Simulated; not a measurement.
A set of 12 reactions (hydrogen abstraction), with CCSD(T)/CBS values in kJ/mol:

| reaction | ΔE |
| --- | --- |
| `FC(F)(F)[TeH]` + H• → `FC(F)(F)[Te]`• + H₂ | -139.7 |
| `CC[SiH2]O` + H• → `CC[SiH]O`• + H₂ | -47.5 |
| `[OH][AlH][OH]` + `[SiH3]`• → `[OH][Al][OH]`• + SiH₄ | -28.7 |
| `[CH3][GeH]([F])[Br]` + `[OH]`• → `[CH3][Ge]([F])[Br]`• + H₂O | -154.0 |
| `[CH3][GeH]([F])[Br]` + `[SiH3]`• → `[CH3][Ge]([F])[Br]`• + SiH₄ | -31.3 |
| `[CH3][SbH][CH3]` + `[OH]`• → `[CH2][SbH][CH3]`• + H₂O | -69.4 |
| `C#C[SiH](F)F` + `[OH]`• → `C#C[Si](F)F`• + H₂O | -94.1 |
| `CC[SiH2]O` + `[CH3]`• → `CC[SiH]O`• + CH₄ | -59.2 |
| `C#C[SiH](F)F` + `[SiH3]`• → `C#C[Si](F)F`• + SiH₄ | 28.6 |
| `[OH][AlH2]` + `F[C](F)F`• → `[O][AlH2]`• + `FC(F)F` | 57.7 |
| `[CH3][SbH][CH3]` + `[SiH3]`• → `[CH3][Sb][CH3]`• + SiH₄ | -105.2 |
| `[SiH3]O[SiH2][SiH3]` + `F[C](F)F`• → `[SiH3]O[SiH][SiH3]`• + `FC(F)F` | -81.0 |

Isolated molecules relaxed with PBE0-D4/def2-TZVP; ΔE leaves out vibrations. CCSD(T)/CBS is the MP2 limit (def2-TZVPP, def2-QZVPP) plus CCSD(T) − MP2 in def2-TZVPP, frozen cores. This one scheme is used for every species, atoms too. Functionals use def2-TZVPP. HSE06 is defined as in plane-wave codes. No spin–orbit coupling; open shells (•) take unrestricted orbitals. def2 core potentials past Kr. For Br, Ge, Sb, Te outer-core shells are correlated without core-valence functions, so the limit isn't a true one: a few kJ/mol of doubt a bond, and 10 to 20 or more in all where bonds break to atoms. Scalar relativity is left out up to krypton. Each species was taken in one conformer, which may not be the lowest.

Task: Give the mean, mean absolute and largest difference (level minus CCSD(T)/CBS, kJ/mol) for: B97M-V, HSE06-D4, revPBE, r2SCANh, HSE06, BHLYP, LC-ωPBE, MP2/def2-SVP, CCSD/def2-SVP, CCSD(T)/def2-SVP, CCSD/def2-TZVPP, HF/def2-QZVPP, HF/CBS(def2), MP2/CBS(def2). (An estimate is asked.)

Result: the program gave:
```csv
level,mean,mean absolute,largest
B97M-V,2.0,6.9,-15.8
HSE06-D4,-1.8,4.5,-11.8
revPBE,-9.1,10.5,-20.8
r2SCANh,-1.0,4.1,-11.9
HSE06,-2.3,4.6,-12.2
BHLYP,2.9,12.2,29.7
LC-ωPBE,0.7,3.4,7.4
MP2/def2-SVP,7.0,9.0,20.1
CCSD/def2-SVP,8.4,12.6,31.8
CCSD(T)/def2-SVP,7.6,11.1,27.8
CCSD/def2-TZVPP,3.2,6.8,17.2
HF/def2-QZVPP,18.6,28.6,78.8
HF/CBS(def2),18.6,28.6,78.6
MP2/CBS(def2),-1.8,10.6,25.9
```

The largest T1 diagnostic in the set is 0.018, for `[O][AlH2]`• (customary mark 0.045).

CCSD(T)/CBS is a level of theory with its own doubt, and the functionals carry their triple-zeta basis error, so these figures describe this set and don't rank the functionals.

Wall times of runs on species here (2 to 12 atoms): LC-wPBE/def2-TZVPP single point (8 runs), 0.4 to 6 s each on 2 to 4 threads; PBE0-D4/def2-TZVPP single point (26 runs), 0.05 to 6.5 s each on 2 to 4 threads; B97M-V/def2-TZVPP single point (26 runs), 0.15 to 16 s each on 2 to 4 threads; PBE0-D4/def2-TZVP relaxation (26 runs), 0.15 s to 3.1 min each on 2 to 4 threads, plus one NVIDIA H100 GPU for one of the runs; MP2/def2-QZVPP single point (15 runs), 4.6 to 24 s each on 2 to 4 threads, plus one NVIDIA H100 GPU for one of the runs; PBE0-D4/def2-TZVP vibrational analysis (26 runs), 0.15 s to 2.4 min each on 2 to 4 threads, plus one NVIDIA H100 GPU for one of the runs. They ran on various AMD EPYC, Arm Neoverse and Intel Xeon processors (where recorded). Some hosts and some GPUs were shared with other jobs. The program was a development build.
